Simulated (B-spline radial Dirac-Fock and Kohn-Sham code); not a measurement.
**Electron momentum distribution of Ac⁴¹⁺: Compton profiles**

System: Ac⁴¹⁺, configuration [Kr] 4d10 4f2.

Method: the impulse approximation on Dirac-Fock orbitals of the configuration average with a finite nucleus. Computed with a radial atomic solver. pz is in atomic units of momentum; subshell profiles are per electron, for a selection of subshells; open shells are spread over both j values by their weights.

| pz | J total | J 3p3/2 | J 4p1/2 | J 4p3/2 | J 4f7/2 |
| --- | --- | --- | --- | --- | --- |
| 0 | 2.072 | 0.0390 | 0.0703 | 0.0753 | 0.0423 |
| 0.5 | 2.068 | 0.0390 | 0.0703 | 0.0753 | 0.0423 |
| 0.6 | 2.066 | 0.0390 | 0.0702 | 0.0753 | 0.0423 |
| 0.8 | 2.061 | 0.0390 | 0.0702 | 0.0752 | 0.0423 |
| 1 | 2.054 | 0.0390 | 0.0702 | 0.0752 | 0.0423 |
| 1.2 | 2.046 | 0.0390 | 0.0701 | 0.0750 | 0.0423 |
| 1.4 | 2.037 | 0.0390 | 0.0699 | 0.0748 | 0.0423 |
| 1.6 | 2.026 | 0.0390 | 0.0697 | 0.0745 | 0.0423 |
| 1.8 | 2.013 | 0.0390 | 0.0694 | 0.0741 | 0.0423 |
| 2 | 1.999 | 0.0390 | 0.0690 | 0.0735 | 0.0423 |
| 2.5 | 1.957 | 0.0389 | 0.0675 | 0.0714 | 0.0423 |
| 3 | 1.904 | 0.0387 | 0.0650 | 0.0681 | 0.0423 |
| 4 | 1.770 | 0.0381 | 0.0571 | 0.0578 | 0.0421 |
| 5 | 1.603 | 0.0370 | 0.0461 | 0.0443 | 0.0415 |
| 7 | 1.232 | 0.0328 | 0.0233 | 0.0197 | 0.0378 |
| 10 | 0.7940 | 0.0232 | 0.00720 | 0.00710 | 0.0258 |
| 15 | 0.4497 | 0.00847 | 0.00547 | 0.00550 | 0.00847 |
| 20 | 0.2786 | 0.00267 | 0.00256 | 0.00184 | 0.00223 |
| 30 | 0.1162 | 0.00170 | 0.000375 | 0.000467 | 0.000164 |
| 40 | 0.05561 | 0.00121 | 0.000333 | 0.000381 | 1.66e-05 |
| 60 | 0.01811 | 0.000307 | 0.000142 | 0.000102 | < 1e-6 |
| 100 | 0.004173 | 2.11e-05 | 1.73e-05 | 6.90e-06 | < 1e-6 |

J(0) = 2.072. The 4d5/2 subshell gives the largest part, 16 %.

Mean momentum ⟨p⟩ by subshell (a.u.): 1s1/2 105, 2s1/2 37.2, 2p1/2 48.4, 2p3/2 39.7, 3s1/2 18.7, 3p1/2 22.2, 3p3/2 19.7, 3d3/2 23.6, 3d5/2 22.8, 4s1/2 10.8, 4p1/2 12.1, 4p3/2 11.2, 4d3/2 12.6, 4d5/2 12.3, 4f5/2 13.7, 4f7/2 13.6.
